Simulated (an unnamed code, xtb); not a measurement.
One start, two levels: C3H10Ga2 (intended: SMILES [CH3][Ga]([CH3])[CH2][GaH2]), all coordinates scaled by 0.85.

```xyz
15

C     -1.3924    -0.8593     1.2201
Ga    -0.2675     0.0828     0.3741
C      1.3893    -0.2216     0.8975
C     -0.3697     0.0275    -1.3747
Ga     0.3211     1.4904    -1.8828
H     -1.0556    -1.7464     1.2049
H     -2.2300    -0.8391     0.7749
H     -1.4470    -0.5404     2.1006
H      1.9580     0.2597     0.3356
H      1.4932    -1.1687     0.8120
H      1.3797     0.0778     1.7707
H      0.1376    -0.7005    -1.6707
H     -1.2689    -0.0144    -1.6161
H      1.6416     1.5880    -1.7566
H     -0.2892     2.5642    -1.1894
```
Charge 0, spin multiplicity 1.

With GFN2-xTB as run in xtb the first stationary point (minimum) lies 242.8 kcal/mol below the start; the intended bonds are there; point group C1.

**Question.** What does PBE0/def2-TZVP, restricted in the unnamed code give from the same start?

**Answer.** The same connectivity: the first stationary point (very flat minimum (lowest mode 6 cm⁻¹; its symmetry is not resolved)) lies 220.5 kcal/mol below the start; the intended bonds are there; point group C1.
Distances (Å): C1–Ga2 1.976, C1–H6 1.095, C1–H7 1.091, C1–H8 1.093, Ga2–C3 1.975, Ga2–C4 1.976, C3–H9 1.091, C3–H10 1.094, C3–H11 1.094, C4–Ga5 1.952, C4–H12 1.094, C4–H13 1.094, Ga5–H14 1.574, Ga5–H15 1.574; angles (°): Ga2–C1–H6 109.7, Ga2–C1–H7 112.4, Ga2–C1–H8 111.0, H6–C1–H7 107.9, H6–C1–H8 106.8, H7–C1–H8 108.7, C1–Ga2–C3 120.5, C1–Ga2–C4 119.6, C3–Ga2–C4 119.9, Ga2–C3–H9 112.6, Ga2–C3–H10 110.5, Ga2–C3–H11 110.1, H9–C3–H10 108.5, H9–C3–H11 108.3 (the first ones only).  Bonds are judged by distance (1.2 times the sum of covalent radii, 1.32 for bridging hydrogen, 1.5 where pieces are held stiffly; atoms across a flat four-ring of two O, N, S or halogen bridges, and doubly bridged s-block atoms, are not joined).
